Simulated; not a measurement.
These are the eigenvalues of the occupied orbitals of an atom or ion with whole-number occupations (eV). All-electron calculation, scalar-relativistic Kohn-Sham, LDA (Slater exchange, Perdew-Zunger correlation), spin-polarised, spherical densities, finite nucleus; Fermi nuclear charge, rms radius of each element as measured or else 0.836 A^(1/3) + 0.57 fm. Program: a radial shooting solver on a logarithmic mesh with Libxc functionals.

| orbital | eigenvalue |
|---|---|
| 1s up | -156411.0 |
| 1s down | -156409.9 |
| 2s up | -35636.45 |
| 2s down | -35603.56 |
| 2p up | -29699.71 |
| 2p down | -29669.45 |
| 3s up | -13481.75 |
| 3s down | -13437.80 |
| 3p up | -11819.21 |
| 3p down | -11777.74 |
| 3d up | -10743.61 |

Which element is it, and in what charge state? The configuration may be excited. Open shells, if any, are filled with parallel spins first.

Answer. Z = 102, nobelium, charge +79: No79+ in [Ar] 3d5. The list shows which subshells hold electrons but not how many an open one holds; the 1s level, -5748 hartree, gives Z - s = 107.2 by -(Z - s)^2/2, which with screening and relativity narrows Z to a few neighbours, and the depths of the outer levels then fix element, charge and occupations together.

The calculation behind this took 0.16 s on one thread (processor not recorded).
